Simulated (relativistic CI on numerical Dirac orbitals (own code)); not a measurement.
**Pa5+: N4,5 absorption edge**

Computed with this model: Dirac-Coulomb-Breit CI, KLI orbitals optimised for each configuration, QED by a radiative potential, valence Slater integrals scaled by 0.9, multiplet model of core-to-valence dipole absorption; configurations [Xe] 4f14 5d10 6s2 6p6 → [Kr] 4d9 4f14 5s2 5p6 5d10 5f 6s2 6p6; 10 K; Lorentzian 3 eV and Gaussian 0.5 eV FWHM. Energies are those of the free ion, without screening or charge transfer. The branching ratio is the share of the lower-energy edge in the whole absorption, uncertain by about 0.02 where the edges overlap. S is read from ⟨S²⟩ = S(S + 1).

Computed curve for free ion, scaled to 100 at the maximum (points under 2 are left out and the grid is thinned):

```tsv
Energy (eV)	Intensity
705.0	2.1
706.0	2.6
707.0	3.2
708.0	4.1
709.0	5.4
710.0	7.5
711.0	10.9
711.5	13.5
712.5	22.1
713.5	40.1
714.5	75.3
715.5	100.0
716.5	67.0
717.5	35.1
718.5	19.7
719.5	12.3
720.5	8.3
721.5	6.0
722.5	4.5
723.5	3.5
724.0	3.2
725.0	2.6
726.0	2.2
746.5	2.2
747.5	2.7
748.5	3.6
749.5	5.0
750.5	7.3
751.5	11.9
752.5	21.4
753.5	40.5
754.5	55.1
755.5	37.7
756.0	27.3
757.0	14.6
758.0	8.6
759.0	5.6
760.0	3.9
761.0	2.9
762.0	2.2
```

The ground state has S = 0.00, and the centroid lies at 729.19 eV.
